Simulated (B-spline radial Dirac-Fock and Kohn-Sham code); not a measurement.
**Th¹⁷⁺: scattering cross sections and density moments**

System: thorium as Th¹⁷⁺, configuration [Xe] 4f14 5d5.

Calculated with a radial B-spline solver, using Dirac-Fock orbitals of the configuration average with a finite nucleus.

- Sum of ⟨r⟩: 24.79 bohr
- Sum of ⟨r²⟩: 14.13 bohr²
- Sum of ⟨1/r⟩: 743.74 per bohr
- Langevin diamagnetic susceptibility: -11.2 × 10⁻⁶ cm³/mol
- Lamb shielding (α²/3)Σ⟨1/r⟩: 13200 ppm

Coherent scattering is the Thomson cross section weighted by f₀², without anomalous dispersion; incoherent scattering is Klein-Nishina weighted by S. The Lamb formula is the non-relativistic shielding expression. Electron correlation is left out. A dash stands where the photon energy is too low for the impulse approximation behind that column.

```
hν (keV)  coherent (b)  incoherent (b)  incoherent per electron (b)
       1          3513               –                            –
       5          2892           3.527                       0.0483
  8.0478          2278           6.755                       0.0925
      10          1947           8.705                        0.119
 17.4793          1138           14.66                        0.201
      30         577.3           20.81                        0.285
      50         280.8           25.86                        0.354
     200         27.60           26.73                        0.366
```
